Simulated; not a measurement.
Results of a calculation; reference values are marked as such.
Initial-state core-level shifts of neutral polonium when its valence configuration changes from [Hg] 6p4. Code: a radial shooting solver on a logarithmic mesh with Libxc functionals. Model: scalar-relativistic Kohn-Sham, SCAN, spin-unpolarised, spherical densities, finite nucleus; meta-GGA in the generalised Kohn-Sham scheme; Fermi nuclear charge, rms radius 5.5628 fm. Shifts are changes of the shell-averaged eigenvalues in eV (positive: less bound); the change of the density at the nucleus, which sets a Mossbauer isomer shift, is in e/bohr^3, on a base of 3.486e+06.

valence                         2s       3s       3d       4p  density at nucleus
[Xe] 4f14 5d9.5 6s2 6p4.5   -3.366   -3.291   -3.310   -3.203               +54.6
[Xe] 4f14 5d9.5 6s1.5 6p5   -4.222   -4.155   -4.172   -4.069              -134.0
[Xe] 4f14 5d10 6s1 6p5      -1.709   -1.725   -1.720   -1.732              -369.6
[Xe] 4f14 5d8.5 6s2 6p5.5  -10.195   -9.949  -10.011   -9.659              +171.5
[Xe] 4f14 5d9 6s2 6p5       -6.765   -6.608   -6.648   -6.423              +112.1
[Xe] 4f14 5d10 6p6          -3.359   -3.399   -3.386   -3.416              -768.1
[Xe] 4f13 5d9.5 6s1.5 6p6  -28.150  -30.373  -30.213  -25.586              +212.5
[Xe] 4f14 5d8 6s2 6p6      -13.654  -13.312  -13.398  -12.909              +231.7
[Xe] 4f13 5d10 6s1 6p6     -25.485  -27.809  -27.623  -23.136               -46.4

Time and hardware: 10 timed runs behind this took 0.16 to 0.18 s of wall time each (median 0.17 s), on one thread (processor not recorded).
